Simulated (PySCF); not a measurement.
**Nuclear repulsion and electron count by hand**

System: CF$_{2}$I, charge +1, singlet, geometry from GFN2-xTB (a state made from the parent by changing its charge) (all electrons, no relativity). Level: R2SCAN/STO-3G run with PySCF. Sums are taken with unrounded values, so a last digit can differ.

Coordinates (Å):

```
atom         x         y         z
----  --------  --------  --------
F1    -1.93329  -1.01662  -0.00234
C2    -1.22830   0.02741  -0.00872
F3    -1.88585   1.10186  -0.02478
I4     0.78759  -0.01758   0.00559
```

Work out the nuclear repulsion energy and the numbers of alpha and beta electrons.

In atomic units each pair adds Z_i Z_j / r_ij, with r in bohr (1 bohr = 0.529177 Å).
| pair | r (Å) | r (bohr) | Z_i Z_j | term (Eh) |
|---|---|---|---|---|
| F1-C2 | 1.2598 | 2.3807 | 54 | 22.6828 |
| F1-F3 | 2.1191 | 4.0046 | 81 | 20.2268 |
| F1-I4 | 2.8985 | 5.4774 | 477 | 87.0853 |
| C2-F3 | 1.2598 | 2.3807 | 54 | 22.6828 |
| C2-I4 | 2.0164 | 3.8105 | 318 | 83.4532 |
| F3-I4 | 2.8985 | 5.4774 | 477 | 87.0853 |
The sum is 323.2162 Eh; PySCF gives 323.2162 Eh. The atomic numbers add up to 77, so at charge +1 there are 76 electrons; multiplicity 1 means 0 unpaired, so 38 alpha and 38 beta.
